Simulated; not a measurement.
Reactions of BH6NSn, SMILES `N[BH][SnH3]`.

Isolated molecules relaxed with PBE0-D4/def2-TZVP; ΔE leaves out vibrations. CBS: MP2 limit from def2 TZ/QZ plus the TZ coupled-cluster correction, frozen cores. This one scheme is used for every species. Functionals use def2-TZVPP. def2 core potentials past Kr. For Se, Sn outer-core shells are correlated without core-valence functions, which leaves a few kJ/mol of doubt a bond. Scalar relativity is left out up to krypton. Each species was taken in one conformer, which may not be the lowest.

```json
{"reaction": "`N[BH][SnH3]` + `CSS` → `CS[S][SnH3]` + `BN`", "r2SCAN-D4 (kJ/mol)": "-66", "B2PLYP (kJ/mol)": "-67"}
{"reaction": "`N[BH][SnH3]` + `[SiH3][SeH]` → `NB[SiH2][SeH]` + `[SnH4]`", "r2SCAN-D4 (kJ/mol)": "3", "B2PLYP (kJ/mol)": "8"}
{"reaction": "`N[BH][SnH3]` + `CCC(O)(O)F` → `CC[BH][SnH3]` + `NC(O)(O)F`", "r2SCAN-D4 (kJ/mol)": "145", "B2PLYP (kJ/mol)": "149"}
{"reaction": "`N[BH][SnH3]` + `[CH3][AlH][OH]` → `[CH3][AlH][O]BN` + `[SnH4]`", "r2SCAN-D4 (kJ/mol)": "-125", "B2PLYP (kJ/mol)": "-126"}
{"reaction": "`N[BH][SnH3]` + `C[SiH](O)[SiH3]` → `C[SiH]([SiH3])BN` + `[OH][SnH3]`", "r2SCAN-D4 (kJ/mol)": "77", "B2PLYP (kJ/mol)": "83"}
{"reaction": "`N[BH][SnH3]` + `O[SiH3]` → `[SiH3][O][SnH3]` + `BN`", "r2SCAN-D4 (kJ/mol)": "-38", "B2PLYP (kJ/mol)": "-43"}
{"reaction": "`N[BH][SnH3]` + `[SiH3][SeH]` → `NB[Se][SiH3]` + `[SnH4]`", "r2SCAN-D4 (kJ/mol)": "-68", "B2PLYP (kJ/mol)": "-63"}
{"reaction": "`N[BH][SnH3]` + `C[SiH2]C[SiH2]O` → `O[SiH2][CH2][SnH3]` + `C[SiH2]BN`", "r2SCAN-D4 (kJ/mol)": "32", "B2PLYP (kJ/mol)": "31"}
{"reaction": "`N[BH][SnH3]` + `[AlH2][SH]` → `[AlH2][S][SnH3]` + `BN`", "r2SCAN-D4 (kJ/mol)": "-72", "B2PLYP (kJ/mol)": "-72"}
{"reaction": "`N[BH][SnH3]` + H₂S → `[SH][SnH3]` + `BN`", "r2SCAN-D4 (kJ/mol)": "-64", "B2PLYP (kJ/mol)": "-66"}
```

Problem. Give the CCSD(T)/CBS values in the same order. (Best estimate.)

Solution. The program gave: -68, 12, 149, -115, 82, -40, -61, 29, -74, -62 kJ/mol.

Largest T1 diagnostic: 0.014, for `N[BH][SnH3]`.

Wall times of runs on species here (3 to 15 atoms): PBE0-D4/def2-TZVPP single point (25 runs), 0.25 to 4.5 s each on 2 to 4 threads, plus one NVIDIA H100 GPU for 2 of the runs; CCSD(T)/def2-TZVPP single point (25 runs), 0.3 s to 16 min each on 2 to 4 threads, plus one NVIDIA H100 GPU for 2 of the runs. They ran on various AMD EPYC, Arm Neoverse and Intel Xeon processors (where recorded). Some hosts and some GPUs were shared, so the times are rough. The program was a development build.
